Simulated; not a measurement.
Results at the PBE0-D4/def2-TZVP geometry: HOMO energy (PBE/def2-TZVPP) -6.42 eV; ideal-gas entropy at 298 K and 1 bar (rigid rotor, harmonic PBE0-D4/def2-TZVP) 347 J/(mol·K); HOMO energy (PBE0/def2-TZVPP) -7.58 eV.

Each molecule was computed in one conformer, which needn't be the lowest.

**Question.** Which molecule gave them?
A. `CB(F)O[SiH3]`
B. `BSC`
C. `C=CCB(F)F`
D. `OBS`

**Answer.** C. The others give `BSC`: -6.74, 288, -7.85; `OBS`: -6.67, 272, -7.90; `CB(F)O[SiH3]`: -7.79, 364, -9.28.

Wall times of runs on species here: PBE0-D4/def2-TZVP vibrational analysis (4 runs), 20 s to 2 min each. They ran on 2 to 4 threads of AMD EPYC 9R45 or Arm Neoverse V1 (where recorded). Some shared hosts; development build.
